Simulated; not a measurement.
Question: All-electron atom: Hs IV in [Rn] 5f14 6d4 7s1. All-electron calculation, Dirac Kohn-Sham, LDA (Slater exchange, Perdew-Wang correlation), spin-unpolarised, spherical densities, finite nucleus; open shells are shared between the two j in proportion to 2j + 1; Fermi nuclear charge, rms radius 5.97 fm. Program: a radial shooting solver on a logarithmic mesh with Libxc functionals.

Spin-orbit splittings of the eigenvalues, e(l+1/2) - e(l-1/2), with zeta = 2 splitting/(2l+1) and mean radii in bohr:

shell  occ.  splitting (eV)  zeta (eV)  <r> j=l-1/2  <r> j=l+1/2
2p        6            8822       5882      0.03388      0.04655
3p        6            2115       1410       0.1057       0.1283
3d       10           378.2      151.3       0.1095       0.1158
4p        6           593.6      395.8       0.2405       0.2824
4d       10           99.57      39.83       0.2743       0.2857
4f       14           28.84      8.239       0.2655       0.2709
5p        6               ?          ?       0.4976       0.5824
5d       10           23.87      9.547       0.6223       0.6491
5f       14           4.516      1.290       0.7916       0.8119
6p        6           31.14      20.76        1.107        1.344
6d        4           2.524      1.010        1.753        1.851
6f        0         0.09430    0.02694        3.849        3.898
7p        0           4.784      3.190        2.707        3.186

Estimate the 5p splitting.

Answer: 165.5 eV (zeta = 110.3 eV).

Cost: the calculation behind this took 0.35 s of wall time on one thread (processor not recorded).
